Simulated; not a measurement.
Task: All-electron atom: the berkelium ion Bk50+ in [Kr] 4d10 4f1. Method: non-relativistic Kohn-Sham, PBE, spin-polarised, spherical densities, point nucleus; open shells are filled with parallel spins first (spin-orbit coupling, left out, can overturn this in heavy ions); relativity is left out, which matters for an element this heavy; computed with a radial shooting solver on a logarithmic mesh with Libxc functionals. Some entries of the table are withheld. Estimate them.

orbital,occ.,eigenvalue (eV),<r> (bohr)
1s down,1,-114515.6,0.01558
1s up,1,-114515.6,0.01558
2s up,1,-22044.11,0.06509
2s down,1,-22043.94,0.06509
2p up,3,-21439.34,0.05485
2p down,3,-21439.24,0.05485
3s up,1,-7369.813,0.1598
3s down,1,-7366.993,0.1598
3p up,3,-7079.238,0.1512
3p down,3,-7076.707,0.1512
3d up,5,-6540.442,0.1308
3d down,5,-6538.676,0.1307
4s up,1,-3360.440,(1)
4s down,1,-3358.283,(2)
4p up,3,-3224.603,0.3127
4p down,3,-3222.381,0.3128
4d up,5,-2978.471,0.3004
4d down,5,-2976.013,0.3005
4f up,1,-2665.037,0.2720
4f down,0,-2661.860,0.2721

Result: 
(1) 4s up <r> (bohr): 0.3170
(2) 4s down <r> (bohr): 0.3171

Time and hardware: the calculation behind this took 0.17 s of wall time on one thread (processor not recorded).
